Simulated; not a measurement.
Species: Pt2+. Configuration: [Xe] 4f14 5d8. Method: scalar-relativistic Kohn-Sham, LDA (Slater exchange, Perdew-Zunger correlation), spin-polarised, spherical densities, finite nucleus; open shells are filled with parallel spins first (spin-orbit coupling, left out, can overturn this in heavy ions); Fermi nuclear charge, rms radius 5.427 fm; computed with a radial shooting solver on a logarithmic mesh with Libxc functionals.

Local quantities along the radius. ELF = 1/(1 + alpha^2) is the electron localisation function; alpha = (tau - tau_W)/tau_unif compares the Pauli kinetic energy density with that of the uniform gas (summed over spins). tau is taken from the large components.

```
   r/bohr * ELF (the largest magnitude, 1, reaches the edge; | marks zero)
0.0008564 |                                                      *
 0.001142 |                                                      *
 0.001511 |                                                      *
 0.002016 |                                                      *
 0.002689 |                                                      *
 0.003586 |                                                      *
 0.004783 |                                                      *
 0.006328 |                                                      *
  0.00844 |                                                     *
  0.01126 |                                                  *
  0.01501 |                                       *
  0.02003 |                      *
  0.02671 |                  *
  0.03534 |                            *
  0.04714 |                                       *
  0.06287 |                                    *
  0.08385 |                     *
   0.1118 |                       *
    0.148 |                                     *
   0.1974 |                               *
   0.2632 |              *
   0.3511 |                                 *
   0.4683 |                                     *
   0.6196 |                      *
   0.8264 |                    *
    1.102 |                                  *
     1.47 |                              *
    1.961 |                 *
    2.594 |     *
     3.46 |*
    4.615 *
```

On this mesh the ELF has minima near r = 0.027, 0.097, 0.26, 0.72 bohr, which separate the shells, and maxima near 0.054 (0.74), 0.17 (0.71), 0.41 (0.71), 1.3 (0.64).

Self-consistent cycle (total energy in hartree, residual of the potential): 1: -18375.83385, 2e+01; 2: -18394.67159, 7e+00; 3: -18398.38014, 9e-01; 4: -18398.27061, 1e+00; 5: -18398.34399, 8e-02; 6: -18398.34887, 4e-02; 7: -18398.34919, 2e-02; 8: -18398.34929, 3e-03; 9: -18398.34930, 6e-05; 10: -18398.34930, 5e-05; 11: -18398.34930, 1e-05; 12: -18398.34930, 1e-06; 13: -18398.34930, 3e-08; 14: -18398.34930, 3e-09.

The run behind this took 0.34 s (wall time) on one thread (processor not recorded).
